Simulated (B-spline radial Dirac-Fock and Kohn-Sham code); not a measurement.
ΔSCF core binding energies without Breit or QED terms, calculated with a B-spline atomic structure program.

A sound run for the Np atom, [Rn] 5f4 6d1 7s2: The ground state converged in 12 iterations, with total energy -28846.81705 Ha, virial ratio 1.81349 and highest orbital energy -4.98 eV. ΔSCF binding energies: K (1s) 119434.3 eV, L3 (2p3/2) 17675.7 eV, M5 (3d5/2) 3678.6 eV.

A second run, with one unsound setting: The ground state converged in 18 iterations, with total energy -34265.41330 Ha, virial ratio 1.34220 and highest orbital energy -1.27 eV. ΔSCF binding energies: K (1s) 124051.8 eV, L3 (2p3/2) 18726.0 eV, M5 (3d5/2) 3405.8 eV.

```
iter   energy (Ha)        error
   1   -34162.96307108  1.55e+01
   2   -34232.55723042  2.35e+00
   3   -34264.38633315  6.41e-01
   4   -34265.29923689  2.59e-01
   5   -34265.09251832  8.63e-02
   6   -34263.22376889  1.67e-01
   7   -34265.15992472  6.98e-02
   8   -34265.35192171  2.76e-02
   9   -34265.21979803  5.04e-02
  17   -34265.41330384  1.28e-06
  18   -34265.41330384  1.79e-07
```

Question: Which fault fits the second run best?
A. unbound anion
B. mesh too coarse
C. speed of light below Z
D. box too small

Answer: C. The input had c_factor = 0.5016: c_factor makes c so small that Zα exceeds 1, so any numbers that come out have no meaning.
